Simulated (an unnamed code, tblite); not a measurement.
Spin states of RuCp(CO)2(PH2) (C7H7O2PRu), each relaxed with PBE-D4/def2-SVP in the unnamed code. Electronic energies in the gas phase.

In the def2 sets Ru takes a core potential; there is no spin–orbit coupling. The xTB rows come from tblite. HSE06 is defined as in plane-wave codes, on full-range PBE exchange. Correlated methods freeze 14 core orbitals; core or outer-core shells of Ru are correlated, in sets that lack core-valence functions. The rows differ in basis, and correlated rows in double-zeta sets carry the largest basis error.

Singlet geometry:

```
atom   x (Å)   y (Å)   z (Å)
 Ru1  -0.434  -0.226   0.106
  C2   1.437   0.985   0.586
  C3   1.363   0.856  -0.840
  C4   1.444  -0.531  -1.174
  C5   1.586  -1.273   0.059
  C6   1.590  -0.340   1.141
  H7   1.417   1.925   1.150
  H8   1.234   1.679  -1.554
  H9   1.421  -0.954  -2.185
 H10   1.692  -2.361   0.147
 H11   1.697  -0.584   2.205
 C12  -1.548   0.156   1.537
 O13  -2.227   0.398   2.453
 C14  -1.538  -1.630  -0.407
 O15  -2.206  -2.530  -0.728
 P16  -1.825   1.255  -1.247
 H17  -3.156   0.803  -0.915
 H18  -1.948   2.373  -0.334
```

Triplet geometry:

```xyz
18

Ru   -0.366   -0.192    0.453
C     1.542   -0.594   -0.884
C     1.148    0.725   -1.269
C    -0.197    0.648   -1.751
C    -0.580   -0.746   -1.805
C     0.492   -1.512   -1.269
H     2.513   -0.878   -0.458
H     1.725    1.644   -1.112
H    -0.801    1.490   -2.111
H    -1.529   -1.139   -2.189
H     0.521   -2.603   -1.165
C    -0.189   -1.374    1.881
O    -0.077   -2.155    2.741
C    -2.160    0.049    0.898
O    -3.296    0.168    1.133
P     0.339    1.724    1.820
H    -0.241    1.805    3.132
H     1.155    2.940    1.954
```

Run but left out: HF/STO-3G (triplet: ⟨S²⟩ 2.61, where a pure state has 2.00).

Only these spin states were relaxed.

Second-order perturbation terms are unreliable where d shells bring near-degenerate states, and here MP2/def2-SVP lies more than 0.4 eV from the median of the functionals without such a term.

```json
{"level": "GFN1-xTB", "triplet − singlet (kcal/mol)": "49.5", "lowest of these": "singlet", "remarks": "–"}
{"level": "GFN2-xTB", "triplet − singlet (kcal/mol)": "45.4", "lowest of these": "singlet", "remarks": "–"}
{"level": "HF/def2-SVP", "triplet − singlet (kcal/mol)": "33.8", "lowest of these": "singlet", "remarks": "test for broken spin undecided (singlet)"}
{"level": "r2SCAN-D4/def2-TZVP", "triplet − singlet (kcal/mol)": "45.6", "lowest of these": "singlet", "remarks": "–"}
{"level": "PBE0-D4/def2-TZVP", "triplet − singlet (kcal/mol)": "47.9", "lowest of these": "singlet", "remarks": "–"}
{"level": "r2SCAN0-D4/def2-TZVP", "triplet − singlet (kcal/mol)": "45.5", "lowest of these": "singlet", "remarks": "–"}
{"level": "HSE06-D4/def2-TZVP", "triplet − singlet (kcal/mol)": "47.9", "lowest of these": "singlet", "remarks": "–"}
{"level": "MP2/def2-SVP", "triplet − singlet (kcal/mol)": "57.5", "lowest of these": "singlet", "remarks": "test for broken spin undecided (singlet)"}
```

```tsv
state	donor atoms	mean metal–ligand distance (Å)	range (Å)	Mulliken spin on the metal (PBE0)
singlet	8	2.197	1.85–2.44	0
triplet	8	2.256	1.86–2.47	0.70
```

⟨S²⟩ at PBE0-D4/def2-TZVP: singlet 0.00 (pure 0.00), triplet 2.02 (pure 2.00).

Change of the triplet − singlet gap on mixing in exact exchange, in kcal/mol: r2SCAN to r2SCAN0 (25 % exact exchange) -0.1.

The xTB methods have no spin-polarisation term.

Time and hardware: timed runs behind this (inputs of 18 atoms), wall time on AMD EPYC 7R43. Of these: MP2/def2-SVP single point in the unnamed code (2 runs), 7.5 to 14 s each on 4 threads; r2SCAN-D4/def2-TZVP single point in the unnamed code (2 runs), 22 to 36 s each on 4 threads; PBE0-D4/def2-TZVP single point in the unnamed code (2 runs), 23 to 56 s each on 4 threads; r2SCAN0-D4/def2-TZVP single point in the unnamed code (2 runs), 30 to 76 s each on 4 threads; PBE-D4/def2-SVP relaxation in the unnamed code (2 runs), 21 s to 1.9 min each on 4 threads. The hosts were shared with other jobs. The unnamed code was a development build.
